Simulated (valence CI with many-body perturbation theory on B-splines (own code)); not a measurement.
# Questions on Ds⁹⁶⁺

Calculated by valence CI with perturbative core correlation (CI+MBPT): four valence electrons over a frozen Dirac-Fock core [Ne], radial functions for each j: 11 s, 11 p, 10 d, 8 f, 5 g, 2 h, with the one-electron correlation potential Σ1 (screened to all orders), the two-electron term Σ2, the three-electron term Σ3, Breit, model QED; selected single and double excitations, second order for the rest, scaled by the run's own slope (own B-spline code, finite nucleus).

The last digits are not significant, and no measured levels were compared; by estimate large intervals hold to a few tenths of a per cent, small ones and those within an open d or f shell to about a per cent. Among the levels kept, up to 720 cm⁻¹ of a level comes from second order outside the variational space, and about a tenth of that is noise between levels of different J, which matters for small intervals.

Levels are named by their leading jj configuration (3d3/2^4 stands for four electrons in 3d with j = 3/2), which in mixed levels can hold well under half, so a name can repeat and another be missing.

Rates and lifetimes use the calculated energies. Strong lines usually hold to 10 to 20 %, long lifetimes can be off by a factor of two.

What is the ground level?

(3s^2 3p1/2^2) J=0, composition 67 % 3s2 3p2 3P + 33 % 3s2 3p2 1S.

What is the ionisation energy?

18379 eV; NIST lists 18400 ± 400 eV (theoretical).

Where does the other parity begin?

At (3s 3p1/2^2 3p3/2) J=2, 24313 × 10³ cm⁻¹.

How well does LS coupling describe the low levels?

Among the lowest 20 levels the leading LS term, summed over configurations, holds 58 % on average. For single configurations the figures are 53 % in LS and 91 % in jj coupling. Terms mix most in the J = 2 level at 31799 × 10³ cm⁻¹, where the leading one holds 27 %.

Name the longest-lived excited levels whose lifetime is computed, and their main decay.

(3s^2 3p1/2 3p3/2) J=2 at 21790 × 10³ cm⁻¹ lives 76.3 ps, mostly by E2 to (3s^2 3p1/2^2) J=0; (3s^2 3p1/2 3d3/2) J=2 at 24627 × 10³ cm⁻¹ lives 30.4 ps, mostly by E1 to (3s^2 3p1/2 3p3/2) J=2.

Among levels below 77105 × 10³ cm⁻¹, which E1 lines absorb most strongly from the ground level?

to (3s^2 3p1/2 3d3/2) J=1 at 0.3941 nm, f = 1.87; to (3s 3p1/2^2 4p1/2) J=1 at 0.1384 nm, f = 0.287; to (3s 3p1/2^2 3p3/2) J=1 at 0.4067 nm, f = 0.135.

The run behind this took 84 s on one thread of Intel Xeon 6975P-C (Granite Rapids). The host was shared with other jobs.
